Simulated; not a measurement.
An input meant for `c1ccc(CCOc2ccccc2)cc1` (charge 0, singlet).

```yaml
crystal:
  periodic: [false, false, false]
  atoms:
    - {symbol: C, position_ang: [-4.738106, 1.236342, 0.207344]}
    - {symbol: C, position_ang: [-4.256926, 0.663833, -0.974142]}
    - {symbol: C, position_ang: [-3.109110, -0.133159, -0.950179]}
    - {symbol: C, position_ang: [-2.423894, -0.372702, 0.251762]}
    - {symbol: C, position_ang: [-1.157225, -1.188544, 0.266672]}
    - {symbol: C, position_ang: [0.068673, -0.314547, 0.038537]}
    - {symbol: O, position_ang: [1.206797, -1.155413, 0.068737]}
    - {symbol: C, position_ang: [2.433015, -0.601612, -0.111536]}
    - {symbol: C, position_ang: [3.520946, -1.491274, -0.069528]}
    - {symbol: C, position_ang: [4.817585, -1.015160, -0.243619]}
    - {symbol: C, position_ang: [5.052953, 0.349352, -0.461904]}
    - {symbol: C, position_ang: [3.969694, 1.227924, -0.503217]}
    - {symbol: C, position_ang: [2.658409, 0.766960, -0.329215]}
    - {symbol: C, position_ang: [-2.913597, 0.213732, 1.429840]}
    - {symbol: C, position_ang: [-4.061105, 1.011270, 1.409944]}
    - {symbol: H, position_ang: [-5.639876, 1.855617, 0.191241]}
    - {symbol: H, position_ang: [-4.783987, 0.830906, -1.918457]}
    - {symbol: H, position_ang: [-2.742889, -0.589517, -1.876606]}
    - {symbol: H, position_ang: [-1.181653, -1.962545, -0.517947]}
    - {symbol: H, position_ang: [-1.037759, -1.707072, 1.232156]}
    - {symbol: H, position_ang: [0.138846, 0.463411, 0.824290]}
    - {symbol: H, position_ang: [-0.004875, 0.205541, -0.936994]}
    - {symbol: H, position_ang: [3.315975, -2.551369, 0.101719]}
    - {symbol: H, position_ang: [5.656177, -1.717478, -0.209397]}
    - {symbol: H, position_ang: [6.072274, 0.720520, -0.598301]}
    - {symbol: H, position_ang: [4.137485, 2.296228, -0.671765]}
    - {symbol: H, position_ang: [1.829045, 1.475744, -0.365563]}
    - {symbol: H, position_ang: [-2.393077, 0.030983, 2.376564]}
    - {symbol: H, position_ang: [-4.433804, 1.452059, 2.339583]}
basis:
  gaussian: {orbitals: STO-3G}
magnetization: {spin_polarized: true, initial_magnetization: 1}
hamiltonian: {xc: {name: wPBEh}}
scf: {lower_state_search: light}
output: {forces: true}
```

```sh
$ dft run in.yaml --threads 4 --pin off --events-out ev --progress --plain --max-ram 6963MiB
```

Output, abridged:

```
Error: a molecule whose nuclei and cores have a total charge of 106 cannot have a net charge of 0 together with 1 unpaired electrons
```

(1) What is wrong with this run?

Results:

(1) The number of unpaired electrons doesn't fit the electron count. The input was rejected before any iteration.

The calculation behind this (29 atoms in its input) lasted 0.05 s of wall time on 4 threads of Intel Xeon at 2.5 GHz. The host was shared with other jobs. The program was a development build.
